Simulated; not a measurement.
(Cl2In-mu-OiPr)2 (C₆H₁₄Cl₄In₂O₂). The state is a triplet with charge 0. Geometry PBE-D4/def2-SVP, that of the neutral singlet; atoms count from 1.

Cartesian coordinates in Å:
```
In 0.694 -0.263 1.702
Cl 0.706 -2.537 2.330
Cl 1.376 1.398 3.230
O -1.070 0.294 0.611
C -2.249 0.918 1.172
C -3.423 0.651 0.237
C -2.464 0.372 2.579
In -0.282 0.739 -1.340
Cl -0.365 3.067 -1.699
Cl -0.916 -0.782 -3.030
O 1.473 0.106 -0.269
C 2.620 -0.514 -0.902
C 2.374 -2.001 -1.139
C 2.926 0.255 -2.182
H -2.070 2.017 1.232
H -4.346 1.134 0.616
H -3.230 1.065 -0.775
H -3.605 -0.438 0.139
H -3.373 0.810 3.037
H -1.611 0.638 3.240
H -2.580 -0.731 2.559
H 3.468 -0.382 -0.192
H 3.270 -2.478 -1.584
H 2.143 -2.525 -0.189
H 1.522 -2.146 -1.834
H 3.055 1.336 -1.976
H 3.854 -0.122 -2.657
H 2.105 0.119 -2.921
```

In the def2 sets In takes a core potential; there is no spin–orbit coupling. Single mean-field runs in def2-TZVP are fitted with def2-universal-jkfit. At PBE0-D4/def2-TZVP a singlet of charge 0 lies 4.92 eV below the triplet at the same geometry.

Problem. Estimate the Mulliken populations from the PBE0/def2-TZVP orbitals of the program.

Solution. 
```
atom  charge (e)  spin (α − β)
 In1        0.83          0.34
 Cl2       -0.39          0.11
 Cl3       -0.37          0.14
  O4       -0.44          0.24
  C5        0.09          0.01
  C6       -0.37          0.01
  C7       -0.41          0.01
 In8        0.80          0.35
 Cl9       -0.39          0.11
Cl10       -0.36          0.16
 O11       -0.39          0.32
 C12        0.06          0.03
 C13       -0.36          0.05
 C14       -0.40          0.00
 H15        0.14          0.04
 H16        0.14          0.01
 H17        0.16          0.00
 H18        0.14          0.00
 H19        0.14          0.01
 H20        0.17          0.00
 H21        0.15          0.00
 H22        0.13          0.04
 H23        0.14          0.01
 H24        0.17          0.00
 H25        0.15          0.00
 H26        0.17          0.00
 H27        0.14          0.01
 H28        0.16          0.00
```
Mulliken values depend strongly on the basis.

Problem. Where does the spin sit?

Solution. Summed by element: In 0.69, Cl 0.52, O 0.56, C 0.11, H 0.12, of 2 unpaired in all. Largest on single atoms: In8 0.35, In1 0.34, O11 0.32.

Problem. And the Mayer bond orders between heavy atoms (over 0.3)?

Solution. In1–Cl2 0.83 (2.36 Å); In1–Cl3 0.83 (2.36 Å); In1–O4 0.34 (2.15 Å); In1–O11 0.33 (2.15 Å); O4–C5 0.92 (1.45 Å); O4–In8 0.33 (2.15 Å); C5–C6 0.99 (1.52 Å); C5–C7 0.98 (1.52 Å); In8–Cl9 0.85 (2.36 Å); In8–Cl10 0.79 (2.36 Å); In8–O11 0.30 (2.15 Å); O11–C12 0.91 (1.45 Å); C12–C13 0.97 (1.53 Å); C12–C14 1.00 (1.52 Å).
